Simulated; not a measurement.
The geometry has D2d symmetry (within 0.05 Å) and had no frequency check at the DFT level, so a distortion to lower symmetry isn't ruled out.

Z-matrix (Å, degrees):
```
Si
Si 1 2.3669
H 2 1.5087 1 110.98
Si 2 2.3502 3 113.30 1 115.54
H 4 1.5006 2 112.43 3 -27.55
H 4 1.5096 5 107.34 2 -122.48
H 5 2.0044 4 128.33 6 150.43
Si 7 1.5006 5 129.29 4 26.19
H 8 1.5095 7 107.37 5 149.91
Si 8 2.3499 7 112.28 5 -87.47
H 10 1.5088 8 113.27 7 -28.03
Si 2 2.3502 3 114.92 1 -121.17
H 12 1.5060 2 112.29 3 47.75
H 12 1.5078 13 109.15 2 124.75
Si 10 2.3504 11 114.86 8 123.49
H 15 1.5060 10 112.24 11 47.52
H 15 1.5078 16 109.16 10 124.68
Si 15 2.3504 16 112.26 17 124.71
H 18 1.5087 15 114.88 16 -47.55
Si 18 2.3500 19 113.33 15 123.29
H 20 1.5007 18 112.45 19 27.69
H 20 1.5096 21 107.35 18 122.52
H 21 2.0031 20 128.65 22 -151.12
Si 23 1.5006 21 129.27 20 -24.91
H 24 1.5095 23 107.36 21 -150.85
Si 24 2.3501 23 112.32 21 86.58
H 26 1.5088 24 113.27 23 27.86
Si 26 2.3503 27 114.88 1 121.04
H 28 1.5060 26 112.20 27 -47.58
H 28 1.5078 29 109.15 13 179.55
Si 28 2.3504 29 112.27 13 54.84
H 31 1.5088 28 114.88 29 47.65
Si 31 2.3500 32 113.28 28 -123.40
H 33 1.5006 31 112.35 32 -27.69
H 33 1.5096 34 107.35 31 -122.55
H 34 2.0043 33 128.43 35 149.68
Si 36 1.5006 34 129.02 33 27.16
H 37 1.5095 36 107.36 34 149.40
Si 37 2.3501 36 112.22 34 -88.01
H 39 1.5088 37 113.23 36 -27.85
Si 39 2.3503 40 114.88 37 123.61
H 41 1.5061 39 112.21 40 47.71
H 41 1.5077 42 109.14 16 179.66
Si 41 2.3503 42 112.23 16 -55.59
H 44 1.5088 41 114.89 42 -47.73
Si 44 2.3501 45 113.29 41 123.42
H 46 1.5006 44 112.38 45 27.53
H 46 1.5096 47 107.35 44 122.50
H 47 2.0031 46 128.40 48 -150.57
Si 49 1.5006 47 129.33 46 -25.97
H 50 1.5095 49 107.37 47 -150.06
Si 50 2.3499 49 112.24 47 87.30
H 52 1.5088 50 113.25 49 27.98
Si 18 2.3669 19 110.96 20 115.65
Si 44 2.3669 45 110.96 46 115.54
Si 31 2.3670 32 110.97 33 -115.44
Si 20 2.3781 21 115.91 23 -34.36
H 57 1.5168 20 107.33 21 -50.58
Si 24 2.3782 23 115.88 21 -34.04
H 59 1.5168 24 107.32 23 -50.89
Si 50 2.3783 49 115.91 47 -33.22
H 61 1.5168 50 107.31 49 -51.12
Si 46 2.3785 47 115.97 49 -33.81
H 63 1.5168 46 107.32 47 -50.62
```
Charge 0, spin multiplicity 1.

Predict the HOMO, HOMO–LUMO gap, LUMO, dipole moment and total energy from PBE-D3(BJ)/def2-SVP.


| Quantity | Value |
|---|---|
| HOMO | -5.93 eV |
| HOMO–LUMO gap | 3.42 eV |
| LUMO | -2.51 eV |
| dipole moment | 0.00 D |
| total energy | -8121.1712 Ha |
